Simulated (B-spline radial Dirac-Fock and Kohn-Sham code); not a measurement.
## K-line shifts caused by a second vacancy in U

System: the U atom, [Rn] 5f3 6d3 (not the ground configuration).

Input file task.json (cfg lists n, l and occupation; rrms is the nuclear radius in fm):

```json
{"items": [{
  "Z": 92,
  "q": 0,
  "cfg": [[1, 0, 2], [2, 0, 2], [2, 1, 6], [3, 0, 2], [3, 1, 6], [3, 2, 10], [4, 0, 2], [4, 1, 6], [4, 2, 10], [4, 3, 14], [5, 0, 2], [5, 1, 6], [5, 2, 10], [5, 3, 3], [6, 0, 2], [6, 1, 6], [6, 2, 3]],
  "A": 238,
  "rrms": 5.8571,
  "do": ["binding", "quiet", "double"]
}]}
```

Command: `python xray_run.py task.json out`

Calculated with an atomic code on a B-spline grid, using Dirac-Fock (average of configuration) total-energy differences with a finite nucleus, the Breit interaction including its frequency dependence, and self-energy and vacuum-polarisation corrections. Each two-hole energy is an average over J within one jj subconfiguration, not an observable level; in light atoms, where LS coupling holds, the j-resolved values are not observed lines, and for a K spectator the Kα1 hypersatellite is nearly forbidden. No correlation.

Lines without a spectator: Kα2 (K-L2) 94643.6 eV, Kα1 (K-L3) 98425.4 eV, Kβ3 (K-M2) 110403.1 eV, Kβ1 (K-M3) 111282.1 eV. Shifts in eV with one spectator hole (a dash: not computed, or left out as unreliable):

| spectator hole | Kα2 | Kα1 | Kβ3 | Kβ1 |
| --- | --- | --- | --- | --- |
| K (1s) | +1401.3 | +1576.7 | +1835.4 | +1877.7 |
| L2 (2p1/2) | +197.9 | +287.3 | – | +495.4 |
| L3 (2p3/2) | +111.9 | +137.0 | +308.2 | – |
| M2 (3p1/2) | – | +49.5 | +83.8 | +100.6 |
| M3 (3p3/2) | +18.97 | – | +58.4 | +61.6 |
| M4 (3d3/2) | +5.44 | +3.00 | – | – |
| M5 (3d5/2) | -0.98 | +4.76 | – | – |
